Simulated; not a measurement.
Values are calculated unless marked as measured or tabulated.
Coulomb parameter of the 5f shell of the mendelevium ion Md3+ in the model configuration [Rn] 5f11 7s1, as a second difference U = [E(n + 0.25) + E(n - 0.25) - 2 E(n)] / (0.25)^2 with all orbitals relaxed. "Bare": the charge of the atom changes with n. "Screened": the 7s shell takes up the change at fixed total charge, which measures U(5f,5f) + U(7s,7s) - 2 U(5f,7s). Code: a radial shooting solver on a logarithmic mesh with Libxc functionals. Model: Dirac Kohn-Sham, PBE, spin-unpolarised, spherical densities, point nucleus; open shells are shared between the two j in proportion to 2j + 1.

case,configuration,E - E(n) (eV)
start,[Rn] 5f11 7s1,0.000
bare +0.25,[Rn] 5f11.25 7s1,-10.076
bare -0.25,[Rn] 5f10.75 7s1,11.124
screened +0.25,[Rn] 5f11.25 7s0.75,-3.699
screened -0.25,[Rn] 5f10.75 7s1.25,4.023

U(bare) = 16.768 eV, U(screened by 7s) = 5.176 eV.

Cost: 5 timed runs behind this took 0.3 to 0.31 s of wall time each (median 0.31 s), on one thread (processor not recorded).
